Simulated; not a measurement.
The mean radii <r> (bohr) of the occupied orbitals of an atom or ion are listed with their occupations. Calculated with a radial shooting solver on a logarithmic mesh with Libxc functionals: scalar-relativistic Kohn-Sham, Slater X-alpha with alpha = 0.96, spin-polarised, spherical densities, point nucleus.

orbital  occ.      <r>
1s          2  0.01117
2s          2  0.04687
2p          6  0.04565
3s          2   0.1215
3p          6   0.1291
3d         10   0.1182
4s          2   0.2598
4p          6   0.2861
4d         10   0.2949
4f         14   0.2825
5s          2   0.5208
5p          6   0.5953
5d         10   0.6810
6s          2    1.120
6p          6    1.408
5f         14   0.9042
7s          2    2.700

Name the element and its charge. Open shells, if any, are filled with parallel spins first.

Answer. Z = 104, rutherfordium, charge +2: Rf2+ in [Rn] 5f14 7s2. The 1s radius gives Z: for a bare nucleus <r> = (2 gamma + 1)/(2Z) with gamma = sqrt(1 - (Z/c)^2), 0.01107 bohr for Z = 104, and screening makes it slightly larger (0.01117 here). The occupations add up to 102, and the charge is Z minus that.

The run behind this needed 0.49 s on one thread (processor not recorded).
